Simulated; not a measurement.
All-electron atom: Re in [Xe] 4f14 5d5 6s2 (the NIST ground configuration).

All-electron calculation, Dirac Kohn-Sham, PBEsol, spin-unpolarised, spherical densities, point nucleus; open shells fill j = l - 1/2 first. Program: a radial shooting solver on a logarithmic mesh with Libxc functionals.

Energy parts (hartree):
part                       energy
total                 -16712.9784
kinetic                18903.6303
electron-nucleus      -41823.1476
Hartree                 6534.5627
exchange-correlation    -328.0238

Orbitals (lengths in bohr, moments of r in powers of bohr; r(max) is where P^2 peaks):
orbital  occ.  eigenvalue (hartree)      <r>   r(max)      <r^2>  small-component weight
1s1/2       2             -2628.918  0.01804  0.01124  0.0004480                8.02e-02
2s1/2       2             -455.4725  0.07559  0.06473   0.006819                1.82e-02
2p1/2       2             -435.8095  0.06247  0.04803   0.004861                1.83e-02
2p3/2       4             -382.9260  0.07055  0.05497   0.006059                1.65e-02
3s1/2       2             -105.4199   0.1970   0.1823    0.04449                6.01e-03
3p1/2       2             -96.64976   0.1870   0.1705    0.04078                5.96e-03
3p3/2       4             -85.16657   0.2019   0.1848    0.04733                5.43e-03
3d3/2       4             -70.44514   0.1765   0.1445    0.03660                5.32e-03
3d5/2       6             -67.95209   0.1811   0.1485    0.03840                5.17e-03
4s1/2       2             -21.97208   0.4405   0.4131     0.2193                1.99e-03
4p1/2       2             -18.31595   0.4451   0.4125     0.2257                1.90e-03
4p3/2       4             -15.63354   0.4786   0.4424     0.2607                1.70e-03
4d3/2       4              -9.63404   0.4935   0.4382     0.2824                1.50e-03
4d5/2       6              -9.13850   0.5049   0.4476     0.2954                1.45e-03
4f5/2       6              -1.58528   0.5764   0.4141     0.4133                1.05e-03
4f7/2       8              -1.49297   0.5852   0.4190     0.4267                1.03e-03
5s1/2       2              -3.11120    1.037   0.9383      1.208                4.57e-04
5p1/2       2              -2.00614    1.138    1.003      1.468                3.79e-04
5p3/2       4              -1.60211    1.242    1.087      1.750                3.22e-04
5d3/2       4              -0.20972    1.895    1.400      4.367                1.45e-04
5d5/2       1              -0.17774    1.988    1.447      4.834                1.33e-04
6s1/2       2              -0.21685    3.073    2.569      10.80                5.15e-05
6p1/2       0              -0.06073    4.316    3.345      22.00                2.47e-05
6p3/2       0              -0.04139    4.921    3.751      28.76                1.88e-05

The highest occupied level is 5d5/2 at -4.836 eV. For comparison, the ionisation energy in NIST's Atomic Spectra Database is 7.834 eV (measured). In exact Kohn-Sham theory the highest level is minus the ionisation energy, but local and semilocal functionals leave it too shallow, through self-interaction and a potential that decays too fast; potentials with the right tail come closer.

Run on one thread of a shared host, so times are rough (Arm Neoverse N1): 0.29 s of CPU time, 0.29 s wall, 15 iterations on 2728 mesh points.

Beside tabulated values, note that spin-unpolarised runs miss the spin-polarisation part of the exchange energy of open shells.
